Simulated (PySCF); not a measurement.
Cl$_{3}$OTa, triplet, geometry from GFN2-xTB (such geometries of metal compounds can be far from the true shape) (an excited spin state: Ta(V) is d$^0$, so the ground state is a closed-shell singlet) (core potentials on Ta).

Here is a job for PySCF.
```python
from pyscf import gto, scf, dft

mol = gto.M(
    atom='''
Ta    0.310121    0.122858   -0.127814
O     1.498902    1.139606   -0.791893
Cl    1.248628   -1.335208    1.282528
Cl   -1.644948   -1.207020   -0.334097
Cl   -1.640743    1.478374   -0.026926
''',
    basis='def2-svp',
    ecp={'Ta': 'def2-svp'},
    charge=0,
    spin=2,
    verbose=4,
)

mf = dft.UKS(mol)
mf.xc = 'pbe0'
mf = mf.density_fit(auxbasis='def2-universal-jkfit')
mf.kernel()
```

**Question.** Predict the total energy from PySCF with DF-PBE0/def2-SVP.

**Answer.** -1511.9187 Eh

**Question.** Give the nuclear repulsion energy at the level DF-PBE0/def2-SVP.

**Answer.** 384.5088 Eh

The nuclear repulsion follows from the geometry and the core charges alone. The total energy belongs to the state on which the SCF converged, which isn't shown to be the lowest triplet.
